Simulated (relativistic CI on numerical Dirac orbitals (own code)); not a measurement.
These numbers are calculated, not measured: Dirac-Coulomb-Breit CI, orbitals from a KLI potential per configuration, model QED (radiative potential, 1s self-energy scaled to tabulated hydrogen-like ionisation energies up to Z = 110 and extrapolated), unscaled Slater integrals (own radial code, finite nucleus).

The strongest absorption lines from the ground level of an ion, among the configurations computed and to levels below about 46300 eV (vacuum wavelength in nm, gf): 0.03408 (0.92), 0.03409 (0.88), 0.03898 (0.58), 0.05120 (1.3), 0.05138 (2), 0.05138 (2.8), 0.06449 (0.62), 0.09024 (0.66).

Which ion is it?
A. Sg97+
B. Bk88+
C. Mc106+
D. Mc104+

C. Mc106+ has 9 electrons and the ground level 2s²2p⁵ ²P°3/2; the strongest line goes to 2s²2p⁴3d ²D5/2. The pattern of lines fixes the number of electrons, and along that sequence the line energies rise steadily with the charge (about as its square where n changes within one kind of shell, about linearly where n is kept but much faster in heavy ions where fine structure, which grows about as Z⁴, sets the gap, and irregularly where shells cross), which fixes Z. Configurations outside the model, such as inner-shell arrays, can give stronger lines. At this charge energies of transitions that change n are usually good to better than 1 %, and those within a shell (Δn = 0) to a few per cent.

LS names give the leading component of a level, which can be under half, so a name can repeat, a term be missing and a line seem to break the LS rules.

The run behind this took 0.85 s of wall time on one thread (processor not recorded).
